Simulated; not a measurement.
`BN[SiH2]C` + `[SiH3]O[SiH](Br)O[SiH3]` → `BN[SiH2][SiH3]` + `CO[SiH](Br)O[SiH3]`  (redistribution)

Gas-phase electronic energies from the program, PBE0-D4/def2-TZVP geometries. CCSD(T)/CBS adds triple-zeta CCSD(T) − MP2 to the extrapolated MP2 energy (def2 sets, frozen cores). This one scheme is used for every species. DFT in def2-TZVPP. B3LYP here is the variant with VWN-RPA as its local correlation; programs differ in this. For Br outer-core shells are correlated without core-valence functions, which leaves a few kJ/mol of doubt a bond. Scalar relativity is left out up to krypton. One conformer a species, not always the lowest.

Q: Is it downhill or uphill in electronic energy at CCSD(T)/CBS, and by how much? (Best estimate.)

A: the program gave: Uphill: ΔE = +211.3 kJ/mol.

Q: What do these levels give: B3LYP-D4, PBE, B3LYP, HF/def2-TZVPP, SCS-MP2/def2-TZVPP, CCSD/CBS(def2)? (Estimate.)

A: Computed: B3LYP-D4 203.0, PBE 179.0, B3LYP 200.0, HF/def2-TZVPP 219.9, SCS-MP2/def2-TZVPP 218.1, CCSD/CBS(def2) 213.8 kJ/mol.

Largest T1 diagnostic among the species: 0.013.

From PBE to PBE0 (25 % exact exchange), in def2-TZVPP and without D4, ΔE moves by +10.7 kJ/mol.

Wall times of runs on species here: PBE0-D4/def2-TZVP vibrational analysis (2 runs), 2 to 3.8 min each. They ran on 2 to 4 threads of Arm Neoverse V2 (where recorded). Some shared hosts; development build.
